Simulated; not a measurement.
Program: an electronic-structure code. Geometries: PBE0-D4/def2-TZVP. ΔE: electronic, gas phase. CBS: MP2 limit from def2 TZ/QZ plus the TZ coupled-cluster correction, frozen cores. DFT in def2-TZVPP. B3LYP here is the variant with VWN-RPA as its local correlation; programs differ in this. No spin–orbit coupling; open shells (•) take unrestricted orbitals. For Se outer-core shells are correlated without core-valence functions, which leaves a few kJ/mol of doubt a bond. Scalar relativity is left out up to krypton. Each species was taken in one conformer, which may not be the lowest.

Reaction (homolysis of the B–Se bond): `CCB[SeH]` → `[BH]CC`• + `[SeH]`•

```json
{"level": "PBE0-D4", "ΔE (kcal/mol)": "102.4", "difference from CCSD(T)/CBS": "-3.1"}
{"level": "ωB97X-V", "ΔE (kcal/mol)": "102.9", "difference from CCSD(T)/CBS": "-2.6"}
{"level": "ωB97M-V", "ΔE (kcal/mol)": "102.7", "difference from CCSD(T)/CBS": "-2.8"}
{"level": "B3LYP", "ΔE (kcal/mol)": "96.9", "difference from CCSD(T)/CBS": "-8.6"}
{"level": "CCSD(T)/def2-TZVPP", "ΔE (kcal/mol)": "102.8", "difference from CCSD(T)/CBS": "-2.7"}
{"level": "MP2/def2-QZVPP", "ΔE (kcal/mol)": "107.7", "difference from CCSD(T)/CBS": "2.2"}
{"level": "SCS-MP2/def2-QZVPP", "ΔE (kcal/mol)": "105.0", "difference from CCSD(T)/CBS": "-0.5"}
{"level": "HF/CBS(def2)", "ΔE (kcal/mol)": "71.7", "difference from CCSD(T)/CBS": "-33.8"}
{"level": "MP2/CBS(def2)", "ΔE (kcal/mol)": "109.0", "difference from CCSD(T)/CBS": "3.5"}
{"level": "CCSD/CBS(def2)", "ΔE (kcal/mol)": "102.3", "difference from CCSD(T)/CBS": "-3.2"}
{"level": "CCSD(T)/CBS", "ΔE (kcal/mol)": "105.5", "difference from CCSD(T)/CBS": "0"}
```

Largest T1 diagnostic among the species: 0.011.

The D4 term adds +2.8 kcal/mol with B3LYP and +1.5 kcal/mol with PBE0; it sums over pairs of atoms, weighted by their polarisabilities, and B3LYP, whose exchange is more repulsive, gets the larger term. In def2-TZVPP, CCSD(T) changes the Hartree–Fock value by +30.6 kcal/mol (the triples alone add +3.2 kcal/mol) and MP2 changes it by +34.1 kcal/mol; breaking electron pairs costs correlation energy, which Hartree–Fock lacks.

CCSD(T)/CBS has its own doubt, a few kJ/mol and more with outer-core shells, so smaller differences from it don't rank the levels.

Wall times of runs on species here (2 to 11 atoms): PBE0-D4/def2-TZVPP single point (3 runs), 0.45 to 3.4 s each; wB97M-V/def2-TZVPP single point (3 runs), 1.8 to 11 s each; wB97X-V/def2-TZVPP single point (3 runs), 1.4 to 7.5 s each; PBE0-D4/def2-TZVP relaxation (3 runs), 3.1 to 22 s each; MP2/def2-QZVPP single point (2 runs), 18 to 23 s each; CCSD(T)/def2-TZVPP single point (3 runs), 1.4 s to 2.5 min each. They ran on 2 to 4 threads of Arm Neoverse V1 (where recorded). Some hosts were shared with other jobs. The program was a development build.
